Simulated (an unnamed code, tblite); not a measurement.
Isomers of C$_{7}$H$_{5}$⁺ (singlet), found by a short tight-binding search and relaxed with r2SCAN-D4/def2-SVP in the unnamed code.

The xTB rows come from tblite. B3LYP takes the VWN-RPA correlation. Correlated methods freeze 7 core orbitals.

Run but left out: HF/def2-TZVP (A: restricted singlet, unstable towards broken spin symmetry); BHLYP-D4/def2-TZVP (A: restricted singlet, unstable in another Hartree–Fock run and untested here).

A further structure is left out (at the level of its geometry, restricted singlet, unstable towards broken spin symmetry at other levels and untested here); at PBE0-D4/def2-TZVP its energy lies 2.90 eV above the lowest shown.

A: The restricted singlet is unstable towards broken spin symmetry in Hartree–Fock (as tested in another run); at PBE-D4/def2-SVP, PBE-D4/def2-TZVP, BLYP-D4/def2-TZVP, r2SCAN-D4/def2-TZVP and others this wasn't settled. At CCSD(T)/def2-TZVP the restricted singlet (for correlated methods, its reference) is unstable: a solution with broken spin symmetry lies lower. B: The restricted singlet is unstable towards broken spin symmetry in Hartree–Fock (as tested in another run); at PBE-D4/def2-SVP, PBE-D4/def2-TZVP, BLYP-D4/def2-TZVP, r2SCAN-D4/def2-TZVP and others this wasn't settled. At CCSD(T)/def2-TZVP the restricted singlet (for correlated methods, its reference) is unstable: a solution with broken spin symmetry lies lower. C: The restricted singlet is unstable towards broken spin symmetry in Hartree–Fock (as tested in another run); at PBE-D4/def2-SVP, PBE-D4/def2-TZVP, BLYP-D4/def2-TZVP, r2SCAN-D4/def2-TZVP and others this wasn't settled. At CCSD(T)/def2-TZVP T1 of the charge 1 singlet is large (up to 0.024), so the single-reference result is doubtful. At CCSD(T)/def2-TZVP the restricted singlet (for correlated methods, its reference) is unstable: a solution with broken spin symmetry lies lower. D: The restricted singlet is unstable towards broken spin symmetry in Hartree–Fock (as tested in another run); at PBE-D4/def2-SVP, PBE-D4/def2-TZVP, BLYP-D4/def2-TZVP, r2SCAN-D4/def2-TZVP and others this wasn't settled. At CCSD(T)/def2-TZVP the restricted singlet (for correlated methods, its reference) is unstable: a solution with broken spin symmetry lies lower.

Other spin states weren't relaxed.

A:

```
atom   x (Å)   y (Å)   z (Å)
  C1  -0.159   1.805   1.676
  C2  -0.439   0.652   1.365
  C3   1.311   1.164  -1.737
  C4  -0.826  -0.662   1.147
  C5   0.147  -1.086  -1.111
  C6  -0.568  -1.463   0.030
  C7   0.745   0.136  -1.382
  H8   0.097   2.823   1.932
  H9  -0.963  -2.482   0.051
 H10   0.257  -1.845  -1.900
 H11   1.805   2.078  -2.032
 H12  -1.407  -1.120   1.961
```

B:

Cartesian coordinates in Å:
```
C -1.2340 0.7963 0.4800
C 0.5343 -0.4737 -0.4229
C 1.7819 -0.5984 0.2311
C 1.3363 0.2366 1.3210
C 0.0661 0.4035 0.7222
C -1.5595 0.1809 -0.7763
C -0.4905 -0.5965 -1.3382
H 2.7236 -1.1152 0.0166
H -1.9035 1.4250 1.0691
H -2.5353 0.2944 -1.2622
H 1.8139 0.5894 2.2414
H -0.5333 -1.1423 -2.2820
```

C:

Cartesian coordinates in Å:
```
C 0.0594 -1.2030 0.1175
C -0.5600 -1.6701 -1.0565
C -0.3238 0.3386 -1.2904
C 0.8426 2.0192 1.8826
C 0.0560 0.2494 0.1092
C -1.1169 -0.5904 -1.8467
C 0.4730 1.1530 0.9954
H 0.1052 2.5764 2.4783
H -1.7647 -0.6220 -2.7233
H 0.7443 -1.7954 0.7321
H 1.9079 2.2242 2.0630
H -0.4231 -2.6798 -1.4611
```

D:

Cartesian coordinates in Å:
```
C -1.279 -0.957 -0.746
C -0.695 1.223 -0.221
C 0.873 -1.635 0.267
C 1.253 -0.316 0.598
C -0.350 -1.691 -0.356
C -1.656 0.363 -0.796
C 0.550 0.895 0.372
H 1.513 -2.493 0.499
H -2.587 0.747 -1.225
H 1.092 1.774 0.738
H 2.222 -0.203 1.099
H -0.936 2.293 -0.229
```

**Question.** Estimate which lies lowest at each level, and how far above it the others are (eV).

**Answer.** 
| level | A | B | C | D |
| --- | --- | --- | --- | --- |
| GFN1-xTB | 1.42 | 0.00 | 1.76 | 0.12 |
| GFN2-xTB | 1.36 | 0.00 | 1.74 | 0.07 |
| PBE-D4/def2-SVP | 1.90 | 0.00 | 2.48 | 0.07 |
| PBE-D4/def2-TZVP | 1.74 | 0.00 | 2.35 | 0.02 |
| BLYP-D4/def2-TZVP | 1.46 | 0.34 | 2.46 | 0.00 |
| r2SCAN-D4/def2-TZVP | 1.71 | 0.03 | 2.38 | 0.00 |
| B3LYP-D4/def2-TZVP | 1.59 | 0.19 | 2.52 | 0.00 |
| PBE0-D4/def2-SVP | 2.13 | 0.00 | 2.69 | 0.18 |
| PBE0-D4/def2-TZVP | 2.02 | 0.00 | 2.59 | 0.17 |
| RPA@PBE/def2-TZVP | 1.65 | 0.00 | 2.43 | 0.05 |
| MP2/def2-TZVP | 1.95 | 0.09 | 2.96 | 0.00 |
| CCSD/def2-TZVP | 1.69 | 0.00 | 2.49 | 0.02 |
| CCSD(T)/def2-TZVP | 1.75 | 0.03 | 2.50 | 0.00 |
Point groups (tolerance 0.1 Å): A C2v, B C2v, C not assigned, D C2v. Lower isomers may exist. From def2-SVP to def2-TZVP the PBE0 values move by up to 0.11 eV, so results in the small set are rough.

Time and hardware: timed runs behind this (inputs of 12 atoms), on Arm Neoverse V2. Of these: PBE0-D4/def2-SVP single point in the unnamed code (4 runs), 1 to 1.2 s each on 4 threads; BLYP-D4/def2-TZVP single point in the unnamed code (4 runs), 2 to 2.4 s each on 4 threads; B3LYP-D4/def2-TZVP single point in the unnamed code (4 runs), 2.5 to 3 s each on 4 threads; PBE0-D4/def2-TZVP single point in the unnamed code (4 runs), 2.4 to 4 s each on 4 threads; CCSD(T)/def2-TZVP single point in the unnamed code (4 runs), 6.5 to 8.1 min each on 4 threads. The hosts were shared with other jobs. The unnamed code was a development build.
